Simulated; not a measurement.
Reactions of AlH5SSi, SMILES `[AlH2][SiH2]S`.

Gas-phase electronic energies from the program, PBE0-D4/def2-TZVP geometries. CBS: MP2 limit from def2 TZ/QZ plus the TZ coupled-cluster correction, frozen cores. This one scheme is used for every species. DFT in def2-TZVPP. For Ge outer-core shells are correlated without core-valence functions, which leaves a few kJ/mol of doubt a bond. Scalar relativity is left out up to krypton. Each species was taken in one conformer, which may not be the lowest.

```tsv
reaction	r2SCAN-D4 (kJ/mol)	HF/CBS(def2) (kJ/mol)	CCSD/CBS(def2) (kJ/mol)
`[AlH2][SiH2]S` + H₂O → `O[SiH2]S` + `[AlH3]`	-94	-117	-94
`[AlH2][SiH2]S` + `BC` → `B[CH2][AlH2]` + `[SiH3]S`	-33	-27	-31
`[AlH2][SiH2]S` + H₂ → `[AlH2][SiH3]` + H₂S	38	14	31
`[AlH2][SiH2]S` + `C[Si](O)(F)Cl` → `C[Si](F)(Cl)[O][AlH2]` + `[SiH3]S`	-159	-186	-166
`[AlH2][SiH2]S` + `C[O][Ge]([OH])([Cl])[Cl]` → `C[O][AlH][SiH2]S` + `[OH][GeH]([Cl])[Cl]`	-108	-99	-104
`[AlH2][SiH2]S` + `[OH][AlH2]` → `[AlH2][O][SiH2][AlH2]` + H₂S	-35	-61	-41
`[AlH2][SiH2]S` + `O[Si](O)(O)O` → `O[Si](O)(O)[O][AlH2]` + `[SiH3]S`	-157	-182	-162
`[AlH2][SiH2]S` + `CO[SiH3]` → `[SiH3]OC[SiH2]S` + `[AlH3]`	19	16	16
`[AlH2][SiH2]S` + `[SiH3]N[SiH3]` → `[AlH2][N]([SiH3])[SiH3]` + `[SiH3]S`	-104	-105	-104
`[AlH2][SiH2]S` + `[NH2][AlH2]` → `[NH2][AlH][SiH2]S` + `[AlH3]`	0	2	1
```

Question: Give the CCSD(T)/CBS values in the same order. (Best estimate.)

Answer: the program gave: -92, -33, 36, -164, -104, -38, -160, 16, -106, 0 kJ/mol.

Largest T1 diagnostic: 0.013, for `C[O][AlH][SiH2]S`.

Wall-clock times of runs on species here (2 to 13 atoms): PBE0-D4/def2-TZVPP single point (25 runs), 0.05 to 7 s each on 2 to 4 threads, plus one NVIDIA H100 GPU for one of the runs; PBE0-D4/def2-TZVP vibrational analysis (23 runs), 0.15 s to 6 min each on 2 to 4 threads. They ran on various AMD EPYC, Arm Neoverse and Intel Xeon processors (where recorded). Some hosts and some GPUs were shared, and the program was a development build.
